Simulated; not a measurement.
Lv, configuration [Rn] 5f14 6d10 7s2 7p4 (a chosen configuration; the ground configuration is not known). Method: scalar-relativistic Kohn-Sham, BLYP, spin-polarised, spherical densities, point nucleus; open shells are filled with parallel spins first (spin-orbit coupling, left out, can overturn this in heavy ions); computed with a radial shooting solver on a logarithmic mesh with Libxc functionals.

Unscreened Slater integrals over Kohn-Sham orbitals (hartree). They are taken over the spin-up orbitals.

F0(7p,7p): 0.29787
F2(7p,7p): 0.16017
F0(7p,7s): 0.34976
G1(7p,7s): 0.15881
F0(7p,6d): 0.36824
F2(7p,6d): 0.12133
G1(7p,6d): 0.049877
G3(7p,6d): 0.040573
F0(7s,7s): 0.46312
F0(7s,6d): 0.52219
G2(7s,6d): 0.17729
F0(6d,6d): 0.63917
F2(6d,6d): 0.34321
F4(6d,6d): 0.23241

Derived for the open shells (J is the average intra-shell exchange parameter used in DFT+U). 7p: J = F2/5 = 0.03203 hartree.

The calculation behind this took 0.46 s (wall time) on one thread (processor not recorded).
